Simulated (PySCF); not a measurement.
C₆H₉FOSi.
Bonds: C1–Si2, Si2–C3, Si2–C4, C4–O5 (aromatic), O5–C6 (aromatic), C6–C7 (aromatic), C7–C8 (aromatic), C8–F9, C4–C8 (aromatic). Hydrogens: H10, H11, H12 on C1; H13 on Si2; H14, H15, H16 on C3; H17 on C6; H18 on C7.

All values: B3LYP/def2-SVPD (PySCF, non-relativistic), on one gas-phase PBE0-D3(BJ)/def2-SVP geometry that isn't relaxed in the solvent. The solvent is an IEF-PCM continuum (cavity from Bondi-type radii × 1.2), and excitations are vertical TDDFT with non-equilibrium linear response and a frozen core. Only the electrostatic response of the medium enters.

Gas-phase singlets (H = HOMO, L = LUMO):

```
state  E (eV)  λ (nm)      f           leading configurations
   S1   5.690     218  0.309                          H→L 94%
   S2   6.054     205  0.004                        H→L+1 86%
   S3   6.259     198  0.003                        H→L+2 86%
   S4   6.418     193  0.026  H-1→L 52%, H→L+3 30%, H→L+4 14%
   S5   6.761     183  0.030  H→L+3 60%, H→L+4 18%, H-1→L 10%
```

Task: Give the list for acetone (ε = 20.49), n² = 1.85.

Result: 
```json
{"state": "S1", "E (eV)": "5.631", "λ (nm)": "220", "f": "0.383", "leading configurations": "H→L 96%", "change by rank (eV)": "-0.059"}
{"state": "S2", "E (eV)": "6.044", "λ (nm)": "205", "f": "0.002", "leading configurations": "H→L+1 91%", "change by rank (eV)": "-0.010"}
{"state": "S3", "E (eV)": "6.297", "λ (nm)": "197", "f": "0.003", "leading configurations": "H→L+2 89%", "change by rank (eV)": "+0.038"}
{"state": "S4", "E (eV)": "6.435", "λ (nm)": "193", "f": "0.020", "leading configurations": "H-1→L 57%, H→L+3 27%, H→L+5 8%", "change by rank (eV)": "+0.017"}
{"state": "S5", "E (eV)": "6.885", "λ (nm)": "180", "f": "0.039", "leading configurations": "H→L+3 61%, H→L+5 14%, H-1→L 9%", "change by rank (eV)": "+0.124"}
```

Task: The ground-state energy changes by -0.124 eV from gas to acetone. By how much does the total energy of gas-phase S1 change?

Result: E(S1) = E(S0) + excitation energy, so it changes by -0.124 − 0.059 = -0.183 eV: it is lowered more than the ground state, which is what a red shift means. This is the vertical state, with the slow part of the continuum still set for S0.

Task: How do the frontier levels move from gas to acetone?

Result: 
```json
{"orbital": "LUMO+2", "gas (eV)": "0.63", "solvent (eV)": "0.70", "change (eV)": "+0.07", "Löwdin shares, gas": "O5 18 %, C6 13 %, C1 10 %, Si2 8 %", "Löwdin shares, solvent": "O5 20 %, C1 11 %, C6 11 %, Si2 10 %"}
{"orbital": "LUMO+1", "gas (eV)": "0.34", "solvent (eV)": "0.40", "change (eV)": "+0.06", "Löwdin shares, gas": "Si2 18 %, C3 15 %, C8 9 %, H14 8 %", "Löwdin shares, solvent": "Si2 18 %, C3 14 %, C8 13 %, F9 10 %"}
{"orbital": "LUMO", "gas (eV)": "-0.54", "solvent (eV)": "-0.50", "change (eV)": "+0.04", "Löwdin shares, gas": "C6 22 %, C4 16 %, O5 16 %, C8 12 %", "Löwdin shares, solvent": "C6 21 %, C4 16 %, O5 16 %, C8 12 %"}
{"orbital": "HOMO", "gas (eV)": "-6.53", "solvent (eV)": "-6.51", "change (eV)": "+0.02", "Löwdin shares, gas": "C4 30 %, C6 21 %, C8 16 %, C7 8 %", "Löwdin shares, solvent": "C4 30 %, C6 22 %, C8 16 %, C7 9 %"}
{"orbital": "HOMO-1", "gas (eV)": "-7.82", "solvent (eV)": "-7.83", "change (eV)": "-0.01", "Löwdin shares, gas": "C7 32 %, O5 23 %, C8 18 %, C6 11 %", "Löwdin shares, solvent": "C7 31 %, O5 23 %, C8 19 %, C6 10 %"}
{"orbital": "HOMO-2", "gas (eV)": "-8.69", "solvent (eV)": "-8.57", "change (eV)": "+0.12", "Löwdin shares, gas": "C3 30 %, C1 23 %, Si2 22 %, H16 6 %", "Löwdin shares, solvent": "C3 29 %, C1 24 %, Si2 22 %, H16 6 %"}
{"orbital": "HOMO-3", "gas (eV)": "-8.85", "solvent (eV)": "-8.79", "change (eV)": "+0.06", "Löwdin shares, gas": "Si2 28 %, H13 24 %, C1 18 %, C3 11 %", "Löwdin shares, solvent": "Si2 27 %, H13 22 %, C1 17 %, C3 14 %"}
```

The HOMO–LUMO gap goes from 5.99 to 6.02 eV.

Conformer computed: `[CH3:1][SiH:2]([CH3:3])[c:4]1[o:5][cH:6][cH:7][c:8]1[F:9]`: C1–Si2–C4–O5 60°.

Timing: of two timed runs behind this (TDDFT B3LYP/def2-SVPD; inputs of 18 atoms), the shorter took 2 min of wall time and the longer 4.6 min, on one thread of Arm Neoverse N1. The hosts were shared with other jobs, which can slow a run.
